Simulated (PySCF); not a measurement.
**[OsCp(CO)2(C2H2)]+, [C9H7O2Os]+: shieldings with and without spin–orbit coupling**

Bonds: Os1-C2, Os1-C3, Os1-C4, Os1-C5, Os1-C6, Os1-C12, Os1-C14, Os1-C16, Os1-C17, C2-C3, C2-C6, C3-C4, C4-C5, C5-C6, C12-O13, C14-O15, C16-C17. C2 carries H7; C3 carries H8; C4 carries H9; C5 carries H10; C6 carries H11; C16 carries H18; C17 carries H19.

Total charge +1.

[PySCF 2.14.0: GIAO shieldings; PBE0/pcSseg-1 (x2c-TZVPall-2c with s functions decontracted on Os), isolated molecule, finite nuclei, structure from PBE0-D3(BJ)/def2-SVP]

Equivalent atoms are averaged.

Isotropic shieldings, scalar-relativistic X2C:
```json
{"atoms": "Os1", "σ (ppm)": "3897"}
{"atoms": "O13/O15", "σ (ppm)": "-91.3"}
{"atoms": "C2/C3/C4/C5/C6", "σ (ppm)": "87.9"}
{"atoms": "C12/C14", "σ (ppm)": "-29.0"}
{"atoms": "C16/C17", "σ (ppm)": "119.0"}
{"atoms": "H7/H8/H9/H10/H11", "σ (ppm)": "25.60"}
{"atoms": "H18/H19", "σ (ppm)": "26.17"}
```

(1) Give the shieldings of the two-component calculation and the changes.

(2) How much does spin–orbit coupling lower the total energy, and what happens to the HOMO–LUMO gap?

## Answers

(1) 
```json
{"atoms": "Os1", "place against the nearest atom past Zn": "itself", "spin change": "+3950", "σ, full (ppm)": "7847"}
{"atoms": "O13/O15", "place against the nearest atom past Zn": "2 bonds away", "spin change": "-1.0", "σ, full (ppm)": "-92.3"}
{"atoms": "C2/C3/C4/C5/C6", "place against the nearest atom past Zn": "bonded", "spin change": "+1.7", "σ, full (ppm)": "89.6"}
{"atoms": "C12/C14", "place against the nearest atom past Zn": "bonded", "spin change": "+33.3", "σ, full (ppm)": "4.4"}
{"atoms": "C16/C17", "place against the nearest atom past Zn": "bonded", "spin change": "+10.4", "σ, full (ppm)": "129.4"}
{"atoms": "H7/H8/H9/H10/H11", "place against the nearest atom past Zn": "2 bonds away", "spin change": "-0.41", "σ, full (ppm)": "25.20"}
{"atoms": "H18/H19", "place against the nearest atom past Zn": "2 bonds away", "spin change": "-0.01", "σ, full (ppm)": "26.16"}
```

Spin change: spin–orbit X2C less spin-free X2C; at a heavy nucleus it also holds the spin-dependent field terms, which shield all compounds of the element alike (a few ppm at F already). Among H and C the largest spin change is at C12/C14 (bonded): shielded by 33.3 ppm, so its chemical shift falls against a spin-free estimate.

(2) With screened-nuclear spin–orbit coupling the energy falls by 389.8 eV, nearly all of it in the cores of the heavy atoms; the gap goes from 5.92 to 5.87 eV.

Cost: of two timed runs behind this (inputs of 19 atoms), the shorter took 8.7 min of wall time and the longer 37 min, on one thread of Arm Neoverse N1. The hosts were shared with other jobs.
